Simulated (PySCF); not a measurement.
Intended: CH5NSi (SMILES C[Si]N), singlet, at a GFN2-xTB geometry, PySCF with B3LYP/6-31+G*, IEF-PCM(water).

The PySCF input:
```python
from pyscf import gto, scf, dft, solvent

mol = gto.Mole()
mol.atom = '''
    Si   -0.451969    0.022007    0.558049
    C     0.653792    1.318266   -0.331917
    H     0.512568    2.312280    0.089206
    H     0.427286    1.382448   -1.396941
    H     1.712254    1.074330   -0.233801
    N    -0.055898   -1.341886   -0.406056
    H     0.586359   -1.336751   -1.187785
    H    -0.442362   -2.256792   -0.249469
'''
mol.basis = '6-31+g*'
mol.charge = 0
mol.spin = 0
mol.verbose = 4
mol.build()

mf = dft.RKS(mol)
mf.xc = 'b3lyp'
mf = mf.PCM()
mf.with_solvent.method = 'IEF-PCM'
mf.with_solvent.eps = 'water'
mf.kernel()
```

The log (banner, timings and long lists left out):

```
level_shift factor = 0
DIIS = <class 'pyscf.scf.diis.CDIIS'>
diis_start_cycle = 1
diis_space = 8
diis_damp = 0
SCF conv_tol = 1e-09
SCF conv_tol_grad = None
SCF max_cycles = 50
direct_scf = True
direct_scf_tol = 1e-13
XC library pyscf.dft.libxc version 7.1.2
    S. Lehtola, C. Steigemann, M. J. T. Oliveira, and M. A. L. Marques,  SoftwareX 7, 1–5 (2018)
XC functionals = b3lyp
    P. J. Stephens, F. J. Devlin, C. F. Chabalowski, and M. J. Frisch,  J. Phys. Chem. 98, 11623 (1994)
radial grids:
    Treutler-Ahlrichs [JCP 102, 346 (1995); DOI:10.1063/1.469408] (M4) radial grids

becke partition: Becke, JCP 88, 2547 (1988); DOI:10.1063/1.454033
pruning grids: <function nwchem_prune>
grids dens level: 3
symmetrized grids: False
atomic radii adjust function: <function treutler_atomic_radii_adjust>
small_rho_cutoff = 0
******** <class 'pyscf.solvent.pcm.PCM'> (In testing) ********

WARN: PCM is an experimental feature. It is still in testing.
Features and APIs may be changed in the future.

lebedev_order = 29 (302 grids per sphere)
eps = water
frozen = False
Set gradient conv threshold to 3.16228e-05
Initial guess from minao.
tot grids = 96240
Traceback (most recent call last):
  File "input.py", line 25, in <module>
  File "<string>", line 2, in kernel
  File "site-packages/pyscf/scf/hf.py", line 2099, in scf
  File "site-packages/pyscf/scf/hf.py", line 132, in kernel
  File "site-packages/pyscf/solvent/_attach_solvent.py", line 88, in get_veff
  File "site-packages/pyscf/solvent/ddcosmo.py", line 764, in kernel
  File "site-packages/pyscf/solvent/pcm.py", line 470, in _get_vind
  File "site-packages/pyscf/solvent/pcm.py", line 433, in build
TypeError: unsupported operand type(s) for -: 'str' and 'float'
```

Q: Find the mistake and give the fix.

A: Eps was given the solvent's name. The program stops before any SCF cycle: `TypeError: unsupported operand type(s) for -: 'str' and 'float'`. Mend: 78.3553.
```diff
 mf.with_solvent.method = 'IEF-PCM'
-mf.with_solvent.eps = 'water'
+mf.with_solvent.eps = 78.3553
 mf.kernel()
```
The mended run converges to -385.36658 Eh.
